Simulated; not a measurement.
Successive ionisation energies (eV) of one element, from differences of total energies of ions in their ground configurations, starting at charge 44: 2387.3, 2456.2, 2525.8, 2595.8, 2666.5, 2737.7, 2809.4, 2881.6, 2954.3, 3338.4, 3411.0, 3483.7, 3556.7, 3629.7, 3702.8, 4118.5, 4195.3, 6838.1, 7004.1, 7171.5, 7340.4, 7510.7. All-electron calculation, scalar-relativistic Kohn-Sham, PBE, spin-unpolarised, spherical densities, point nucleus. Program: a radial shooting solver on a logarithmic mesh with Libxc functionals. Which element is it?

Answer. Actinium (Z = 89). The first species listed is Ac44+ in [Kr] 4d9, the last Ac65+ in [Ar] 3d6.

Run times: 23 timed runs behind this took 0.08 to 0.13 s of wall time each (median 0.11 s), on one thread (processor not recorded).
